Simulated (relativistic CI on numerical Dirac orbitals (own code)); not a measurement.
# Slater and spin-orbit integrals, Db XXIX

Computed by Dirac-Coulomb-Breit CI, KLI orbitals optimised for each configuration, model QED (radiative potential, 1s self-energy scaled to tabulated hydrogen-like ionisation energies), unscaled Slater integrals (own radial code, finite nucleus).

Slater integrals F^k, G^k are unscaled and averaged over j, outside the closed core [Kr] 4d10 4f14; ζ comes from projecting the Hamiltonian with its Breit term on Σ l·s of the shell.

- 5s²5p⁶5d⁹: ζ(5d) = 77759 cm⁻¹; <r>(5d) = 0.6109, <r^2>(5d) = 0.4197 (bohr units).
- 5s²5p⁶5d⁸5f: F^2(5d,5d) = 170530, F^4(5d,5d) = 117960, ζ(5d) = 77991, F^2(5d,5f) = 160480, F^4(5d,5f) = 109700, G^1(5d,5f) = 198680, G^3(5d,5f) = 127720, G^5(5d,5f) = 93415, ζ(5f) = 12968 cm⁻¹; <r>(5d) = 0.6105, <r^2>(5d) = 0.4192, <r>(5f) = 0.6626, <r^2>(5f) = 0.4977 (bohr units).
- 5s²5p⁵5d¹⁰: ζ(5p) = 801460 cm⁻¹; <r>(5p) = 0.5543, <r^2>(5p) = 0.3448 (bohr units).

(1) Give the Racah parameters of the d shell in 5s²5p⁶5d⁸5f.

Averages of the first 10 configurations, taken without configuration mixing, which lowers the lowest level and can move excited configurations by several eV; other configurations of the list can lie among them:

```tsv
Configuration	Parity	States	Average energy above the lowest level (eV)
5s²5p⁶5d⁹	even	10	11.1
5s²5p⁶5d⁸5f	odd	630	197.5
5s²5p⁵5d¹⁰	odd	6	228.5
5s²5p⁶5d⁸6s	even	90	206.5
5s²5p⁶5d⁸5g	even	810	374.5
5s²5p⁵5d⁹5f	even	840	413.4
5s5p⁶5d¹⁰	even	2	426.8
5s²5p⁶5d⁸6p	odd	270	287.7
5s²5p⁶5d⁷5f6s	odd	3360	394.3
5s²5p⁵5d⁹5g	odd	1080	590.8
```

Answers

(1) B = F²/49 − 5F⁴/441 = 2143 cm⁻¹ and C = 35F⁴/441 = 9362 cm⁻¹.

Run time: the run behind this took 2.5 s of wall time on one thread of Arm Neoverse V2. The host was shared with other jobs.
